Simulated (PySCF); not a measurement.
Isomers of C5H6NOP.

All values: PBE0/pcSseg-1 (PySCF) at GFN2-xTB geometries, gas phase, one conformer each.

Question: Rank by LUMO energy, lowest first.
A. `[CH3:1][O:2][c:3]1[cH:4][cH:5][p:6][cH:7][n:8]1` with C1–O2–C3–C4 180°
B. `[CH3:1][C:2](=[O:3])[c:4]1[cH:5][p:6][cH:7][nH:8]1` with C1–C2–C4–C5 0°
C. `[CH3:1][O:2][c:3]1[cH:4][n:5][cH:6][cH:7][p:8]1` with C1–O2–C3–C4 180°
D. `[CH3:1][c:2]1[nH:3][cH:4][p:5][c:6]1[CH:7]=[O:8]` with P5–C6–C7–O8 180°

Answer: C (-1.89 eV), B (-1.56 eV), A (-1.40 eV), D (-1.28 eV).

Question: Rank by HOMO–LUMO gap, lowest first.
A. `[CH3:1][O:2][c:3]1[cH:4][cH:5][n:6][cH:7][p:8]1` with C1–O2–C3–C4 180°
B. `[CH3:1][C:2](=[O:3])[c:4]1[cH:5][p:6][cH:7][nH:8]1` with C1–C2–C4–C5 0°
C. `[CH3:1][O:2][c:3]1[cH:4][n:5][cH:6][cH:7][p:8]1` with C1–O2–C3–C4 180°

Answer: C (5.15 eV), B (5.27 eV), A (5.48 eV).

Question: Rank by the highest IAO charge on any atom, highest value first.
A. `[CH3:1][O:2][c:3]1[cH:4][cH:5][p:6][cH:7][n:8]1` with C1–O2–C3–C4 180°
B. `[CH3:1][O:2][c:3]1[cH:4][cH:5][n:6][cH:7][p:8]1` with C1–O2–C3–C4 180°
C. `[CH3:1][O:2][c:3]1[cH:4][n:5][cH:6][cH:7][p:8]1` with C1–O2–C3–C4 180°
D. `[CH3:1][C:2](=[O:3])[c:4]1[cH:5][p:6][cH:7][nH:8]1` with C1–C2–C4–C5 0°
E. `[CH3:1][c:2]1[nH:3][cH:4][p:5][c:6]1[CH:7]=[O:8]` with P5–C6–C7–O8 180°
F. `[CH3:1][O:2][c:3]1[cH:4][p:5][cH:6][cH:7][n:8]1` with C1–O2–C3–C4 180°

Answer: F (+0.440 e), D (+0.369 e), A (+0.334 e), C (+0.307 e), E (+0.292 e), B (+0.221 e).

All values together:

| SMILES | μ (D) | HOMO (eV) | LUMO (eV) | lowest IAO charge (e) | highest IAO charge (e) | lowest Hirshfeld charge (e) | highest Hirshfeld charge (e) |
| --- | --- | --- | --- | --- | --- | --- | --- |
| COc1ccpcn1 | 1.40 | -6.77 | -1.40 | -0.339 (C) | +0.334 (C) | -0.154 (N) | +0.143 (C) |
| COc1cpccn1 | 1.00 | -7.18 | -1.93 | -0.447 (C) | +0.440 (P) | -0.160 (N) | +0.138 (C) |
| Cc1[nH]cpc1C=O | 4.87 | -6.75 | -1.28 | -0.434 (C/O) | +0.292 (P/H) | -0.239 (O) | +0.160 (H) |
| COc1cnccp1 | 2.30 | -7.04 | -1.89 | -0.398 (C) | +0.307 (P) | -0.152 (N) | +0.083 (P) |
| COc1ccncp1 | 2.43 | -7.09 | -1.61 | -0.299 (O) | +0.221 (P) | -0.164 (N) | +0.060 (H) |
| CC(=O)c1cpc[nH]1 | 0.16 | -6.83 | -1.56 | -0.476 (C) | +0.369 (C) | -0.251 (O) | +0.151 (C/H) |

Conformers: `[CH3:1][O:2][c:3]1[cH:4][cH:5][p:6][cH:7][n:8]1` with C1–O2–C3–C4 180°; `[CH3:1][O:2][c:3]1[cH:4][p:5][cH:6][cH:7][n:8]1` with C1–O2–C3–C4 180°; `[CH3:1][c:2]1[nH:3][cH:4][p:5][c:6]1[CH:7]=[O:8]` with P5–C6–C7–O8 180°; `[CH3:1][O:2][c:3]1[cH:4][n:5][cH:6][cH:7][p:8]1` with C1–O2–C3–C4 180°; `[CH3:1][O:2][c:3]1[cH:4][cH:5][n:6][cH:7][p:8]1` with C1–O2–C3–C4 180°; `[CH3:1][C:2](=[O:3])[c:4]1[cH:5][p:6][cH:7][nH:8]1` with C1–C2–C4–C5 0°.

Time and hardware: 6 timed runs behind this (PBE0/pcSseg-1 NMR shielding; inputs of 14 atoms) needed 18 to 75 s of wall time each (median 29 s), on one thread of various Arm Neoverse processors (where recorded). Some hosts were shared with other jobs, which can slow a run.
